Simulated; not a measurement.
Isolated molecules relaxed with PBE0-D4/def2-TZVP; ΔE leaves out vibrations. CCSD(T)/CBS adds triple-zeta CCSD(T) − MP2 to the extrapolated MP2 energy (def2 sets, frozen cores). This one scheme is used for every species. DFT in def2-TZVPP. B3LYP here is the variant with VWN-RPA as its local correlation; programs differ in this. One conformer a species, not always the lowest.

`S=CCB1C[SiH2]1` + NH₃ → `NB1C[SiH2]1` + `CC=S`  (ligand exchange at a B–C bond)

`S=CCB1C[SiH2]1`:

Cartesian coordinates in Å:
```
S 2.837 -0.011 -2.341
C 1.365 -0.381 -1.806
C 1.023 -0.834 -0.437
B 0.072 0.160 0.301
C -0.473 0.275 1.701
Si -1.726 0.858 0.306
H 0.504 -0.271 -2.471
H 0.406 -1.747 -0.517
H 1.917 -1.077 0.142
H -0.493 1.261 2.176
H -0.421 -0.517 2.447
H -2.884 0.043 -0.144
H -2.125 2.241 0.644
```

NH₃:

Z-matrix (Å, degrees):
```
N
H 1 1.013
H 1 1.013 2 107.1
H 1 1.013 2 107.1 3 -114.5
```

`NB1C[SiH2]1`:

Cartesian coordinates in Å:
```
N -1.304 -0.280 -1.372
B -0.335 -0.135 -0.408
C 0.005 0.803 0.793
Si 1.307 -0.565 0.542
H -1.282 -1.008 -2.066
H -2.101 0.333 -1.446
H 0.296 1.832 0.584
H -0.619 0.742 1.685
H 2.647 -0.123 0.084
H 1.386 -1.599 1.603
```

`CC=S`:

```xyz
7

C    -0.501    0.194   -0.407
C     0.628   -0.269    0.435
S     0.873    0.098    1.982
H    -1.047   -0.671   -0.801
H    -0.114    0.731   -1.281
H    -1.182    0.837    0.148
H     1.343   -0.920   -0.076
```

| level | ΔE (kcal/mol) | difference from CCSD(T)/CBS |
| --- | --- | --- |
| PBE-D4 | -27.7 | -0.3 |
| r2SCAN-D4 | -28.4 | -1.0 |
| PBE0-D4 | -28.4 | -1.0 |
| B3LYP-D4 | -29.3 | -1.9 |
| ωB97X-V | -29.5 | -2.1 |
| ωB97M-V | -28.9 | -1.5 |
| B2PLYP | -29.6 | -2.2 |
| PBE | -28.7 | -1.3 |
| r2SCAN | -28.8 | -1.4 |
| PBE0 | -29.3 | -1.9 |
| B3LYP | -30.8 | -3.4 |
| HF/def2-TZVPP | -32.4 | -5.0 |
| MP2/def2-TZVPP | -27.2 | 0.2 |
| SCS-MP2/def2-TZVPP | -28.3 | -0.9 |
| CCSD/def2-TZVPP | -28.9 | -1.5 |
| CCSD(T)/def2-TZVPP | -27.9 | -0.5 |
| HF/def2-QZVPP | -32.2 | -4.8 |
| MP2/def2-QZVPP | -26.8 | 0.6 |
| SCS-MP2/def2-QZVPP | -28.0 | -0.6 |
| HF/CBS(def2) | -32.2 | -4.8 |
| MP2/CBS(def2) | -26.7 | 0.7 |
| CCSD/CBS(def2) | -28.3 | -0.9 |
| CCSD(T)/CBS | -27.4 | 0 |

Largest T1 diagnostic among the species: 0.016.

The D4 term adds +1.5 kcal/mol with B3LYP and +0.9 kcal/mol with PBE0; it sums over pairs of atoms, weighted by their polarisabilities, and B3LYP, whose exchange is more repulsive, gets the larger term. In def2-TZVPP, CCSD(T) changes the Hartree–Fock value by +4.4 kcal/mol (the triples alone add +0.9 kcal/mol) and MP2 changes it by +5.2 kcal/mol.

CCSD(T)/CBS has its own doubt, a few kJ/mol and more with outer-core shells, so smaller differences from it don't rank the levels.

Wall-clock times of runs on species here (4 to 13 atoms): PBE-D4/def2-TZVPP single point (4 runs), 1 to 3.3 s each on 2 to 4 threads; B3LYP-D4/def2-TZVPP single point (4 runs), 0.83 to 6.5 s each on 2 to 4 threads; r2SCAN-D4/def2-TZVPP single point (4 runs), 1.4 to 6.5 s each on 2 to 4 threads; CCSD(T)/def2-QZVPP single point, 10 s on 2 threads; PBE0-D4/def2-TZVP vibrational analysis (3 runs), 7.5 s to 2.5 min each on 2 to 4 threads; CCSD(T)/def2-TZVPP single point (4 runs), 1.6 s to 7.7 min each on 2 to 4 threads. They ran on various AMD EPYC, Arm Neoverse and Intel Xeon processors. The hosts were shared, and the program was a development build.
